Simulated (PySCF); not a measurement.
# [Ra(NH2)3]−: one run

[Ra(NH2)3]− (singlet). PySCF 2.14.0, RKS BLYP, Ra CRENBL with ECP78, N def2-SVP, H def2-SVP; non-relativistic Hamiltonian with scalar-relativistic core potentials where named; density fitting; no spin-orbit coupling. Purpose: level BLYP.

```python
mol = gto.M(atom='''
Ra    -0.00085     0.02029     0.10627
N      2.64012    -0.01057     0.21438
H      3.25710    -0.83093     0.19102
H      3.31096     0.76682     0.22686
N     -1.31778     2.29617    -0.17873
H     -0.97850     3.26552    -0.18395
H     -2.32932     2.41894    -0.30958
N     -1.31531    -2.26901     0.00020
H     -0.94266    -3.22498     0.04154
H     -2.32377    -2.43225    -0.10801''',
    basis={'Ra': 'CRENBL', 'N': 'def2-SVP', 'H': 'def2-SVP'},
    ecp={'Ra': 'CRENBL'},
    charge=-1, spin=0)
mf = dft.RKS(mol, xc='BLYP')
mf.grids.atom_grid = (75, 302)
mf = mf.density_fit()  # fitting sets: Ra AutoAux, N def2-universal-JKFIT, H def2-universal-JKFIT
mf.conv_tol = 1e-08; mf.max_cycle = 55
mf.kernel(dm0)  # dm0: converged density of the relaxed state
mf.nuc_grad_method().kernel()
```

Run from Python with OMP_NUM_THREADS=2; the lines above give its settings. Where DIIS fails, smearing, a level shift and second-order steps follow.
It took 6.1 s on 2 threads of AMD EPYC 7R43 64-Core Processor (Zen 3) (shared host), from an already converged density.

Task: Where do the frontier levels lie, over both spins?

Result: HOMO 0.49 eV, LUMO 2.27 eV. The highest filled level lies above zero, as often for anions with such functionals and bases; it isn't the detachment energy.

Task: What are the Mulliken charges and spins?

Result: 
```csv
atom,charge (e),spin (e)
Ra1,0.384,0.000
N2,-0.515,0.000
H3,0.027,0.000
H4,0.026,0.000
N5,-0.514,0.000
H6,0.026,0.000
H7,0.027,0.000
N8,-0.515,0.000
H9,0.027,0.000
H10,0.027,0.000
```

Task: What forces act on the atoms (eV/Å)?

Result: 
```
Ra   0.00  0.01  0.03
N   -0.36  0.04  0.00
H    0.31 -0.38  0.00
H    0.32  0.35  0.01
N    0.18 -0.29  0.06
H    0.14  0.45 -0.02
H   -0.46  0.08 -0.07
N    0.15  0.30  0.02
H    0.16 -0.45  0.01
H   -0.45 -0.09 -0.05
```
Forces carry noise of the integration grid, about 0.01 to 0.03 eV/Å.

The geometry was relaxed with PBE0 (Ra CRENBL with ECP78, N def2-SVP, H def2-SVP).
